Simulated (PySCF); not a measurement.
Molecule: `C[SiH2]C#N`, C$_{2}$H$_{5}$NSi.

Geometry (Å), atoms numbered from 1 in this order:
```xyz
9

C    -1.2444    0.4405    0.0089
Si    0.3175   -0.5822   -0.0377
C     1.7869    0.5558    0.1141
N     2.6879    1.2799    0.2086
H    -1.3171    0.9965    0.9553
H    -2.1262   -0.2122   -0.0801
H    -1.2612    1.1627   -0.8208
H     0.4841   -1.3131   -1.3250
H     0.4076   -1.5390    1.1004
```

Spin–spin couplings on one PBE0-D3(BJ)/def2-SVP geometry, PySCF 2.14.0 with density-fitted response routines, gas phase, non-relativistic, equivalent pairs averaged; isotopes $^{29}$Si, $^{1}$H, $^{13}$C, $^{15}$N; functional B3LYP.

Task: How do the couplings (Hz) change with the basis set? Times are CPU seconds on shared hosts with different chips, so compare them loosely. Far from the basis limit: 6-31G*, pcJ-0, def2-TZVP, cc-pVTZ.

Result: 
```tsv
basis set	functions	$^{1}J$(Si2,H8)	$^{1}J$(C1,H5)	$^{1}J$(Si2,C3)	$^{1}J$(C1,Si2)	$^{1}J$(C3,N4)	$^{2}J$(H5,H6)	$^{2}J$(Si2,H5)	core-s
6-31G*	70	-196.0	140.7	-65.3	-61.5	-15.4	-16.1	6.1	13
pcJ-0	71	-233.3	115.4	-57.3	-43.8	3.0	-14.4	6.8	5
def2-TZVP	160	-186.2	126.3	-53.0	-49.7	-11.2	-12.7	6.4	33
pcJ-1	162	-235.9	134.6	-67.1	-56.8	-14.4	-15.0	6.6	18
cc-pVTZ	194	-171.6	119.1	-58.2	-43.3	-44.4	-12.1	6.3	42
aug-cc-pVTZ-J	306	-234.3	134.7	-62.0	-53.6	-12.8	-15.2	6.7	40
pcJ-2	327	-236.1	133.4	-63.2	-54.1	-13.3	-14.9	6.7	45
```

The Fermi-contact term samples the wavefunction at the nucleus, which is why sets with added tight s functions (names with J) are made for couplings.

Hardware for the timed runs behind this: one thread of Arm Neoverse N1 or Arm Neoverse V2 (where recorded). Some machines were shared with other jobs.
